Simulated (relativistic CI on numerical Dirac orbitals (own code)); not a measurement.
# One change at a time: Cn⁸⁶⁺

Base calculation: Dirac-Coulomb-Breit CI, KLI orbitals optimised for each configuration, model QED, unscaled Slater integrals.

Configurations in the expansion (outside the closed core [Ne]): 3s2 3p6 3d8, 3s2 3p5 3d9, 3s2 3p4 3d10, 3s 3p6 3d9, 3p6 3d10, 3s2 3p6 3d7 4s, 3s 3p5 3d10, 3s2 3p6 3d7 4p, 3s2 3p6 3d7 4d, 3s2 3p4 3d9 4s, 3s2 3p5 3d8 4s, 3s2 3p6 3d7 4f, 3s2 3p6 3d6 4s2, 3s2 3p4 3d9 4p, 3s2 3p5 3d8 4p, 3s2 3p6 3d6 4s 4p, 3s2 3p4 3d9 4d, 3s2 3p6 3d6 4s 4d, 3s 3p5 3d9 4s, 3s2 3p6 3d7 5s, 3s2 3p5 3d8 4d, 3s2 3p6 3d6 4p2, 3s2 3p5 3d7 4s2, 3s2 3p5 3d8 4f, 3s2 3p6 3d7 5p, 3s2 3p6 3d6 4p 4d, 3s 3p5 3d9 4p, 3s 3p6 3d8 4s, 3s2 3p5 3d7 4s 4p, 3s2 3p6 3d7 5d, 3s2 3p6 3d7 5f, 3s2 3p6 3d7 5g, 3s 3p5 3d9 4d, 3s2 3p4 3d8 4s2, 3s 3p6 3d8 4p, 3p6 3d9 4s. Levels of other configurations are missing.

The lowest level and the first level of each name with at least 55 % of one term (blank where a level has no safe partner in the second run):

| Level | Base (eV) | Shift (eV) |
| --- | --- | --- |
| 3s2 3p6 3d8 3F_4 | 0.00 | 0.00 |
| 3s2 3p6 3d8 1S_0 | 54.74 | -4.63 |
| 3s2 3p6 3d8 3F_3 | 477.43 | +0.51 |
| 3s2 3p6 3d8 1G_4 | 499.84 | -2.05 |
| 3s2 3p6 3d8 3P_1 | 505.49 | -1.88 |
| 3s2 3p6 3d8 3F_2 | 967.15 | -0.16 |
| 3s2 3p6 3d8 3P_0 | 1010.80 | -4.08 |
| 3s2 3p5 3d9 3F°_4 | 1118.51 | +2.90 |
| 3s2 3p5 3d9 3D°_3 | 1163.53 | -1.37 |
| 3s2 3p5 3d9 1P°_1 | 1183.50 | -3.09 |
| 3s2 3p5 3d9 3P°_0 | 1636.68 | -1.20 |
| 3s2 3p4 3d10 3P_2 | 2292.19 | -0.47 |
| 3s2 3p4 3d10 1S_0 | 2328.65 | -3.99 |
| 3s2 3p5 3d9 3F°_2 | 4361.59 | +0.23 |
| 3s 3p6 3d9 3D_3 | 4366.90 | +0.37 |
| 3s 3p6 3d9 1D_2 | 4390.38 | -1.62 |
| 3s2 3p6 3d7 4s 5F_4 | 4571.45 | +1.72 |
| 3s2 3p6 3d7 4s 3H_6 | 4592.31 | -1.12 |
| 3s2 3p6 3d7 4s 1H_5 | 4596.72 | -1.45 |
| 3s2 3p6 3d7 4s 3P_0 | 4600.03 | -0.85 |
| 3s2 3p6 3d7 4s 3F_2 | 4618.27 | -2.81 |
| 3s2 3p6 3d7 4s 3D_1 | 4650.77 | -5.59 |

At this charge energies of transitions that change n are usually good to better than 1 %, and those within a shell (Δn = 0) to a few per cent.

Question: One thing was changed in a second run, which moved the levels as shown. Which?
A. valence Slater integrals scaled by 0.9
B. configuration mixing switched off
C. QED terms removed
D. Breit term removed

Answer: A. Valence Slater integrals scaled by 0.9. Scaling acts on the splittings between terms and on the mixing, and leaves the fine structure of pure LS terms nearly alone; in jj coupling it moves the levels of one term differently.

LS names give the leading component of a level, which can be under half, so a name can repeat, a term be missing and a line seem to break the LS rules.

Cost: of two timed runs behind this, the shorter needed 8.3 s of wall time and the longer 8.5 s, on one thread (processor not recorded).
